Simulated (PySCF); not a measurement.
AlH6O3P, neutral, multiplicity 1. Atoms are numbered in the order given.

```xyz
11

Al     0.0000     0.0000     0.7012
O      1.6435    -0.4515     0.9236
H      1.8727    -1.3088     1.2855
O     -1.2128    -1.1976     0.9236
H     -2.0698    -0.9674     1.2855
O     -0.4308     1.6491     0.9236
H      0.1971     2.2762     1.2855
P      0.0000     0.0000    -1.8375
H      0.2296    -1.2180    -2.5254
H      0.9400     0.8078    -2.5254
H     -1.1696     0.4102    -2.5254
```

Geometry: PBE0-D3(BJ)/def2-SVP. The structure was generated by enumeration; whether it is a known compound was not checked. Other conformers were not sampled.

Level of theory: B3LYP/def2-TZVP (PySCF).

Isolated molecule, no solvent.

Problem. Estimate the frontier levels, gap, dipole moment and polarisability. (Estimate from the structure and the level; the computed values follow.)

Solution. 
```json
{
  "highest_occupied_level": "-7.69 eV",
  "lowest_empty_level": "-0.19 eV",
  "orbital_gap": "7.51 eV",
  "dipole_moment": "2.68 D",
  "quadrupole, principal values (traceless, Buckingham form, about the centre of nuclear charge)": "-4.10, -4.10, 8.20 D·Å",
  "mean_static_polarisability": "60.1 bohr³ (8.91 Å³)",
  "polarisability_principal_values": "56.3, 56.3, 67.8 bohr³"
}
```
